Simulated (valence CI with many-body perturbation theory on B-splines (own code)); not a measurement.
Results of a calculation; reference values are marked as such.
Hyperfine factors and g values of Sg74+

Level of theory: relativistic CI+MBPT: four valence electrons over a frozen Dirac-Fock core [Ar] 3d10, a basis of 11 s, 11 p, 9 d, 7 f, 5 g, 2 h, 1 i functions for each j, with the one-electron correlation potential Σ1, the two-electron term Σ2, the three-electron term Σ3, Breit, model QED; selected CI, second order for the rest (own B-spline code, finite nucleus).

No measured spectrum was set against this ion. As an estimate, large intervals hold to a few tenths of a per cent, small ones and those within an open d or f shell to about a per cent.

A/g_I is the dipole constant over the nuclear g factor μ/I (μ in nuclear magnetons, uniformly magnetised nucleus), B/Q the quadrupole constant per barn. Both hold the static response of the core; the bare values leave it out. Large factors of s and p1/2 electrons are usually good to 5 to 10 %; those of open d and f shells near neutrality can be off by tens of per cent, and small factors of p3/2, d and f electrons come from cancelling terms and can be off by a factor of two or in sign, in half-filled shells by more. B is blank for J = 1/2, where it vanishes, and for nearly pure S terms. Energies count from the lowest level. Levels with J = 0 are left out.

Levels are named by their leading jj configuration (3d3/2^4 stands for four electrons in 3d with j = 3/2), which in mixed levels can hold well under half, so a name can repeat and another be missing. Letters in brackets count levels of one name in rising energy.

| Level | E (eV) | g | A/g_I (MHz) | A/g_I bare | B/Q (MHz/b) | B/Q bare |
| --- | --- | --- | --- | --- | --- | --- |
| (4s^2 4p1/2 4p3/2) J=1 | 682.8 | 1.490 | -1100000 | -1080000 | 284000 | 278000 |
| (4s^2 4p1/2 4p3/2) J=2 | 689.4 | 1.156 | 1590000 | 1550000 | 547000 | 535000 |
| (4s 4p1/2^2 4p3/2) J=2 | 875.0 | 1.501 | 3650000 | 3560000 | 552000 | 539000 |
| (4s 4p1/2^2 4p3/2) J=1 | 898.0 | 1.117 | -3080000 | -3010000 | 304000 | 297000 |
| (4s^2 4p1/2 4d3/2) J=2 | 953.8 | 0.751 | 1500000 | 1470000 | 118000 | 117000 |
| (4s^2 4p1/2 4d3/2) J=1 | 986.7 | 0.841 | -1350000 | -1320000 | 60800 | 60100 |
| (4s^2 4p1/2 4d5/2) J=2 | 1100.5 | 1.280 | -846000 | -824000 | 78600 | 77100 |
| (4s^2 4p1/2 4d5/2) J=3 | 1102.7 | 1.100 | 974000 | 953000 | 86200 | 84600 |
| (4s 4p1/2^2 4d3/2) J=1 | 1148.2 | 0.469 | -3330000 | -3240000 | 53200 | 52700 |
| (4s 4p1/2^2 4d3/2) J=2 | 1155.3 | 1.105 | 3560000 | 3470000 | 104000 | 103000 |
| (4s 4p1/2^2 4d5/2) J=3 | 1290.5 | 1.329 | 2330000 | 2280000 | 85800 | 84000 |
| (4s 4p1/2^2 4d5/2) J=2 | 1304.0 | 1.039 | -2240000 | -2180000 | 69500 | 68200 |
| (4s^2 4p3/2^2) J=2 | 1376.6 | 1.294 | 177000 | 170000 | 15200 | 14800 |
| (4s^2 4p1/2 4f5/2) J=3 | 1386.9 | 0.813 | 954000 | 935000 | 31900 | 28500 |
| (4s^2 4p1/2 4f5/2) J=2 | 1399.5 | 0.900 | -844000 | -821000 | 24000 | 21500 |
| (4s^2 4p1/2 4f7/2) J=3 | 1435.1 | 1.193 | -648000 | -631000 | 21900 | 16900 |
| (4s^2 4p1/2 4f7/2) J=4 | 1435.8 | 1.073 | 714000 | 699000 | 20000 | 14600 |
| (4s 4p1/2 4p3/2^2) J=2 [a] | 1548.6 | 1.546 | 2080000 | 2020000 | 66800 | 65400 |
| (4s 4p1/2 4p3/2^2) J=3 | 1563.4 | 1.304 | 3340000 | 3250000 | 3910 | 3810 |
| (4s 4p1/2^2 4f5/2) J=2 | 1580.2 | 0.747 | -1730000 | -1680000 | -3120 | -4840 |
| (4s 4p1/2^2 4f5/2) J=3 | 1586.2 | 1.063 | 2360000 | 2310000 | 19600 | 16700 |
| (4s 4p1/2 4p3/2^2) J=1 [a] | 1587.1 | 1.302 | 3260000 | 3180000 | -387000 | -379000 |
| (4s 4p1/2 4p3/2^2) J=2 [b] | 1590.3 | 0.986 | -473000 | -463000 | -20500 | -20600 |
| (4s 4p1/2 4p3/2^2) J=1 [b] | 1591.0 | 1.329 | 1910000 | 1860000 | 322000 | 315000 |
| (4s 4p1/2^2 4f7/2) J=4 | 1626.9 | 1.245 | 1760000 | 1720000 | 7420 | 2160 |
| (4s 4p1/2^2 4f7/2) J=3 | 1633.5 | 1.012 | -1690000 | -1650000 | 6640 | 1990 |
| (4s^2 4p3/2 4d3/2) J=2 | 1664.4 | 1.050 | 105000 | 102000 | -14200 | -13900 |
| (4s^2 4p3/2 4d3/2) J=3 | 1666.3 | 1.068 | 213000 | 208000 | 656000 | 643000 |
| (4s^2 4p3/2 4d3/2) J=1 | 1667.7 | 1.084 | 238000 | 233000 | -269000 | -264000 |
| (4s^2 4p3/2 4d5/2) J=4 | 1776.6 | 1.238 | 121000 | 118000 | 677000 | 662000 |
| (4p1/2^2 4p3/2^2) J=2 | 1778.8 | 1.303 | 360000 | 347000 | 25600 | 25000 |
| (4s^2 4p3/2 4d5/2) J=2 | 1786.4 | 1.214 | 74400 | 74000 | -374000 | -365000 |
| (4s^2 4p3/2 4d5/2) J=3 | 1804.4 | 1.213 | 131000 | 128000 | -50600 | -49100 |
| (4s^2 4p3/2 4d5/2) J=1 | 1810.5 | 1.072 | -55800 | -48600 | 87800 | 86100 |
| (4s 4p1/2 4p3/2 4d3/2) J=1 [a] | 1815.3 | 1.102 | 1210000 | 1180000 | -261000 | -256000 |

The calculation behind this needed 3 min of wall time on one thread of Arm Neoverse V2. The host was shared with other jobs, which can slow a run.
